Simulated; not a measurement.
Pu I, 94 electrons, occupied as [Rn] 5f5.5 6d0.5 7s2 (fractional occupations, a model configuration).

Calculated with a radial shooting solver on a logarithmic mesh with Libxc functionals: Dirac Kohn-Sham, PBE, spin-unpolarised, spherical densities, point nucleus; open shells fill j = l - 1/2 first.

Energy parts (eV):
| part | energy |
|---|---|
| total | -807963.83 |
| kinetic | 1004128.88 |
| electron-nucleus | -2098917.42 |
| Hartree | 300387.61 |
| exchange-correlation | -13562.90 |

Orbitals (lengths in bohr, moments of r in powers of bohr; <r^-3> diverges for s and p1/2; r(max) is where P^2 peaks):
orbital  occ.  eigenvalue (eV)   <1/r>      <r>  <r^-3>    r(max)
1s1/2       2        -122104.0   128.1  0.01320       -  0.007793
2s1/2       2        -22989.28   32.51  0.05462       -   0.04692
2p1/2       2        -22175.02   32.37  0.04412       -   0.03330
2p3/2       4        -17909.96   23.36  0.05464   38220   0.04251
3s1/2       2        -5842.543   11.79   0.1424       -    0.1326
3p1/2       2        -5473.990   11.67   0.1336       -    0.1226
3p3/2       4        -4485.581   9.287   0.1525    9568    0.1409
3d3/2       4        -3910.121   9.191   0.1313    1707    0.1082
3d5/2       6        -3712.194   8.722   0.1369    1296    0.1130
4s1/2       2        -1506.975   5.052   0.3089       -    0.2949
4p1/2       2        -1340.152   4.934   0.3069       -    0.2907
4p3/2       4        -1079.658   4.116   0.3440    2554    0.3258
4d3/2       4        -816.5064   3.938   0.3398   429.4    0.3132
4d5/2       6        -768.9720   3.773   0.3508   317.2    0.3232
4f5/2       6        -422.7960   3.515   0.3379   79.37    0.2735
4f7/2       8        -410.1780   3.453   0.3433   74.07    0.2779
5s1/2       2        -337.0897   2.255   0.6398       -    0.6094
5p1/2       2        -271.3891   2.140   0.6641       -    0.6259
5p3/2       4        -208.1786   1.834   0.7436   617.1    0.6981
5d3/2       4        -112.4474   1.613   0.8279   86.49    0.7503
5d5/2       6        -103.0525   1.550   0.8559   62.90    0.7737
5f5/2     5.5          -3.5734  0.9914    1.377   6.969    0.9805
5f7/2       0          -2.5339  0.9574    1.438   6.233     1.001
6s1/2       2         -49.8593  0.9444    1.415       -     1.294
6p1/2       2         -30.8856  0.8327    1.586       -     1.412
6p3/2       4         -20.8664  0.7004    1.843   92.14     1.614
6d3/2     0.5          -1.9654  0.3997    3.304   4.517     2.324
6d5/2       0          -1.5093  0.3670    3.608   2.881     2.485
7s1/2       2          -4.0879  0.3096    4.048       -     3.438

The highest occupied level is 6d3/2 at -1.965 eV. The configuration is held as typed, so some empty levels lie below it. The density falls to 0.001 e/bohr^3 at r = 5.27 bohr. Summed over all electrons, <r^2> = 99.85 bohr^2, which gives a Langevin (diamagnetic) susceptibility term of -79.1 x 10^-6 cm^3/mol.

The run behind this needed 0.32 s on one thread (processor not recorded).
